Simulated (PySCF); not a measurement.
**Spin-rotation constants: `[CH3][Al]([CH3])[N]([SiH3])[SiH3]`, C2H12AlNSi2**

Geometry:
| atom | x (Å) | y (Å) | z (Å) |
| --- | --- | --- | --- |
| C1 | 1.958 | 0.805 | 1.411 |
| Al2 | 0.927 | 0.056 | -0.122 |
| C3 | 1.612 | -0.564 | -1.888 |
| N4 | -0.891 | -0.069 | 0.123 |
| Si5 | -1.619 | -1.555 | 0.645 |
| Si6 | -1.892 | 1.315 | -0.179 |
| H7 | 3.037 | 0.649 | 1.324 |
| H8 | 1.641 | 0.368 | 2.364 |
| H9 | 1.801 | 1.886 | 1.507 |
| H10 | 1.541 | -1.653 | -1.987 |
| H11 | 2.659 | -0.297 | -2.057 |
| H12 | 1.032 | -0.145 | -2.718 |
| H13 | -0.491 | -2.484 | 0.837 |
| H14 | -2.549 | -2.070 | -0.365 |
| H15 | -2.344 | -1.363 | 1.905 |
| H16 | -0.955 | 2.372 | -0.601 |
| H17 | -2.614 | 1.717 | 1.032 |
| H18 | -2.863 | 1.038 | -1.243 |

Computed, not measured: GIAO BHandHLYP/pcSseg-1 magnetisability, rotational g tensor and spin-rotation constants, non-relativistic, gas phase (PySCF 2.14.0). Geometry: GFN2-xTB.

Q: Give the nuclear spin-rotation constants along the inertial axes (H = +C I·J) beside the isotropic shieldings.

A: Rotational constants 1.9118, 1.1523, 1.0395 GHz. A star marks the isotopologue with that one atom substituted, in its own axes.
| atom | isotope | Caa (kHz) | Cbb (kHz) | Ccc (kHz) | mean (kHz) | σ (ppm) |
| --- | --- | --- | --- | --- | --- | --- |
| Al2 | 27Al | 1.698 | 0.795 | 0.586 | 1.026 | 340.2 |
| N4 | 14N | 0.054 | 0.057 | 0.017 | 0.043 | 255.5 |
| H7 | 1H | 0.003 | -0.131 | -0.117 | -0.082 | 32.0 |
| H8 | 1H | -0.186 | -0.114 | -0.029 | -0.110 | 32.0 |
| H9 | 1H | -0.223 | 0.000 | -0.111 | -0.111 | 31.9 |
| H10 | 1H | -0.222 | -0.003 | -0.110 | -0.111 | 31.9 |
| H11 | 1H | 0.008 | -0.133 | -0.117 | -0.081 | 32.1 |
| H12 | 1H | -0.193 | -0.109 | -0.029 | -0.111 | 32.0 |
| H13 | 1H | -0.036 | -0.030 | -0.096 | -0.054 | 27.4 |
| H14 | 1H | -0.090 | -0.090 | -0.008 | -0.063 | 27.4 |
| H15 | 1H | -0.079 | -0.099 | -0.006 | -0.061 | 27.4 |
| H16 | 1H | -0.026 | -0.034 | -0.098 | -0.053 | 27.5 |
| H17 | 1H | -0.085 | -0.089 | -0.012 | -0.062 | 27.4 |
| H18 | 1H | -0.085 | -0.101 | -0.001 | -0.062 | 27.4 |
| C1 | 13C* | 0.201 | 0.125 | 0.109 | 0.145 | 192.2 |
| Si5 | 29Si* | -1.127 | -0.584 | -0.563 | -0.758 | 419.7 |

For the geometry as given, no vibrational averaging.

Q: How do the rotational constants and the g tensor change when H7, H8, H9, H10, H11, H12, H13, H14, H15, H16, H17, H18 are replaced by deuterium?

A: Constants 1.5519, 0.9591, 0.8851 GHz; g -0.0220, -0.0127, -0.0109, against -0.0271, -0.0153, -0.0128 before.

The PySCF run behind this (18 atoms in its input) took 25 s (wall time) on one thread of Intel Xeon 6975P-C, with a peak memory of 0.82 GiB. The host was shared, so the time is rough.
